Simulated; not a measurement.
Level of theory: frozen-core CCSD(T)/cc-pVTZ // PBE0-D3(BJ)/def2-TZVP.

Input:
```yaml
crystal:
  periodic: [false, false, false]
  atoms:
    - { symbol: C, position_ang: [1.274184, -0.220637, -0.116478] }
    - { symbol: Si, position_ang: [-0.514967, 0.020013, -0.014696] }
    - { symbol: H, position_ang: [2.31675, -0.051474, 0.100916] }
    - { symbol: H, position_ang: [-0.88197, 1.410933, -0.401235] }
    - { symbol: H, position_ang: [-1.002169, -0.231651, 1.370206] }
    - { symbol: H, position_ang: [-1.191828, -0.927183, -0.93871] }
basis:
  gaussian: { orbitals: cc-pVTZ }
correlation:
  method: ccsd_t
magnetization:
  spin_polarized: true
  initial_magnetization: 2
```

Output:

```
WARN dft: RAYON_NUM_THREADS=2 ignored (pool sized by the plan → 2); use --threads N
Functional definition: HF
679 factors; integrals over basis functions are off by at most 1.2e-3 eV
mean field evaluation 1: about -8952.3721 eV, gradient 1.2e1 eV
mean field evaluation 2: about -8952.3801 eV, gradient 1.2e1 eV
mean field evaluation 4: about -8954.1724 eV, gradient 1.9e0 eV
mean field evaluation 8: about -8954.2212 eV, gradient 1.3e-3 eV
mean field evaluation 16: about -8954.2091 eV, gradient 2.3e-1 eV
mean field -8954.22121277 eV, -329.0615601801 hartree, gradient 1.9e-6 eV, S^2 2.024868; 0 other end points of the search recorded, 0 dependent functions left out
6 core orbitals not correlated
reference -8954.22121277 eV, -329.0615601801 hartree; 7, 5 occupied and 107, 109 virtual orbitals, 679 factors
second order -6.44618171 eV of doubles, -0.00000000 eV of singles
cycle   1  -7.24237322 eV  change   -8.0e-1 eV  update   6.5e-2
cycle   2  -7.53279977 eV  change   -2.9e-1 eV  update   2.4e-2
cycle   3  -7.55557453 eV  change   -2.3e-2 eV  update   9.0e-3
cycle   4  -7.55455895 eV  change    1.0e-3 eV  update   3.9e-3
cycle   5  -7.55490853 eV  change   -3.5e-4 eV  update   1.6e-3
cycle   6  -7.55518939 eV  change   -2.8e-4 eV  update   5.1e-4
cycle   7  -7.55531127 eV  change   -1.2e-4 eV  update   2.1e-4
cycle   8  -7.55530215 eV  change    9.1e-6 eV  update   6.0e-5
cycle   9  -7.55527808 eV  change    2.4e-5 eV  update   2.3e-5
cycle  10  -7.55527584 eV  change    2.2e-6 eV  update   9.1e-6
perturbative correction -0.22439949 eV, -0.0082465291 hartree
Total energy: -8962.00088809 eV, -329.3474579751 hartree
```
